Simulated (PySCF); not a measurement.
F5Sb, singlet, at a GFN2-xTB geometry (core potentials on Sb).

Here is a job for PySCF.
```python
from pyscf import gto, scf, dft

mol = gto.M(
    atom='''
Sb   -0.00538098   -0.01804812   -0.00232090
F     1.27108124   -0.77244999    1.17556001
F    -1.28766979    0.72948715   -1.17818027
F     0.23534493    1.68191679    0.82082326
F     1.08319346   -0.49526191   -1.49023129
F    -1.32250323   -1.22629968    0.65862935
''',
    basis='def2-sv(p)',
    ecp={'Sb': 'def2-sv(p)'},
    verbose=4,
)

mf = dft.RKS(mol)
mf.xc = 'b3lyp'
mf = mf.density_fit(auxbasis='def2-universal-jkfit')
mf.kernel()
```

**Question.** What does this run give for the HOMO energy, nuclear repulsion energy, Mulliken (on the basis functions themselves) charges in atom order, dipole moment, total energy, number of basis functions?

**Answer.** 
HOMO energy: -11.74 eV
nuclear repulsion energy: 434.2760 Eh
Mulliken (on the basis functions themselves) charges in atom order: Sb1 1.71, F2 -0.34, F3 -0.34, F4 -0.34, F5 -0.34, F6 -0.34
dipole moment: 0.02 D
total energy: -739.1682 Eh
number of basis functions: 96
